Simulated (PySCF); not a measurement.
trisilylamine (H₉NSi₃), SMILES [SiH3]N([SiH3])[SiH3]. Heavy atoms are numbered as in [SiH3:1][N:2]([SiH3:3])[SiH3:4]. Hydrogens are named by the atom that carries them.

Coordinates come from a B3LYP-D3(BJ)/def2-SVP optimisation. The geometry has at least one imaginary mode, so it is a saddle point at that level.

These are PBE/def2-TZVP (PySCF) values and carry that method's errors.

ESP charges are fitted to the potential on shells at 1.4 to 2.0 van der Waals radii. Atomic charges (e), one atom of each kind:

```csv
atom,Löwdin,meta-Löwdin,Mulliken,IAO,ESP fit
Si1 (SiH3),0.16,0.54,0.15,0.68,0.20
N2,-0.20,-0.81,-0.25,-0.98,-0.21
H on Si1,-0.03,-0.08,-0.02,-0.11,-0.04
```

Computed Mayer and Wiberg (Löwdin basis) orders of the bonds:
```csv
bond,Mayer,Wiberg
Si1–N2,1.09,1.33
N2–Si3,1.09,1.33
N2–Si4,1.09,1.33
```
